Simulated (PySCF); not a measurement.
The same groups moved round the core (butadiene amino+boryl). All species are isolated molecules in the gas phase. One relaxed conformer stands for each flexible species; it need not be the lowest. Strings in code marks are SMILES.

Method: PBE-D3(BJ)/def2-TZVP // PBE0-D4/def2-TZVP (PySCF). All candidates: neutral, multiplicity 1. Excitations are Tamm–Dancoff values on a coarser integration grid. The basis has no diffuse functions, so Rydberg states are missing or too high.

```yaml
LUMO: -2.95 eV
brightest of the four lowest singlets (TDA): 3.12 eV
HOMO–LUMO gap: 1.93 eV
```

Q: Which member has these values?
A. `B/C=C\C=C/N`
B. `B/C(N)=C\C=C`
C. `B/C=C/C(=C)N`
D. `B/C(C=C)=C/N`

A: B, `B/C(N)=C\C=C`. The others give `B/C(C=C)=C/N`: -1.87 eV, 5.16 eV, 3.29 eV; `B/C=C/C(=C)N`: -3.07 eV, 5.20 eV, 2.41 eV; `B/C=C\C=C/N`: -2.60 eV, 3.87 eV, 2.49 eV
